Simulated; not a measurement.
A nudged elastic band was laid between two geometries of CF3 + H4Si (9 atoms, charge 0, multiplicity 2).

Computed with UKS r2SCAN/def2-SVP.

```
movable images  : 7
climbing image  : yes
spring          : 5.0 eV/Å²
optimiser       : quadratic models (default)
start path      : through a guess of the saddle point
force threshold : 0.05 eV/Å
iteration limit : 60
end points      : relaxed
```

Image 0:

```xyz
9
Properties=species:S:1:pos:R:3
Si 0.012 0.015 -0.520
H 0.024 0.032 0.974
H 1.414 0.009 -1.026
H -0.698 1.227 -1.022
H -0.696 -1.211 -0.992
C -0.030 -0.039 3.863
F -0.685 -1.064 4.374
F 1.245 -0.073 4.198
F -0.585 1.104 4.214
```

Image 8:

```xyz
9
Properties=species:S:1:pos:R:3
Si 0.001 0.001 -0.749
H -0.001 -0.001 2.502
H 1.431 0.002 -1.172
H -0.713 1.239 -1.172
H -0.713 -1.236 -1.174
C -0.001 -0.001 3.607
F -0.678 -1.054 4.073
F 1.249 -0.061 4.074
F -0.575 1.111 4.074
```

(1) Which bonds break or form, and what moves?

(2) Give the energies along the band, and the barrier.

(3) What is the geometry of the highest image?

Results:

(1) Bonds broken: Si1–H2. Bonds formed: H2–C6. CF3 + H4Si becomes CHF3 + H3Si.

(2) It converged. The highest image is number 4 of 0 to 8, 14.0 kJ/mol above the first end and 77.9 kJ/mol above the last; the last end lies 63.8 kJ/mol below the first. A vibrational analysis at the climbing image gives one clearly imaginary mode, 557i cm⁻¹, and a faint second one (35i cm⁻¹) that may be numerical noise or a soft torsion: probably a first-order saddle point.

```csv
image,path coordinate (Å),energy (kJ/mol),Si1–H2 (Å),H2–C6 (Å)
0,0.00,0.0,1.49,2.89
1,0.43,0.6,1.49,2.61
2,0.87,2.8,1.50,2.32
3,1.30,7.6,1.51,2.02
4,1.73,14.0,1.60,1.65
5,2.25,-47.5,2.24,1.14
6,2.76,-58.6,2.59,1.11
7,3.27,-62.8,2.92,1.11
8,3.78,-63.8,3.25,1.10
```

(3) 
```xyz
9
Properties=species:S:1:pos:R:3
Si 0.000 -0.001 -0.040
H -0.003 -0.004 1.564
H 1.413 0.010 -0.519
H -0.714 1.219 -0.521
H -0.698 -1.227 -0.527
C 0.000 0.000 3.210
F -0.686 -1.049 3.638
F 1.254 -0.068 3.629
F -0.565 1.122 3.630
```

Run time: 3.7 min on 4 threads of Arm Neoverse V1 (shared host), peak memory 0.23 GiB.
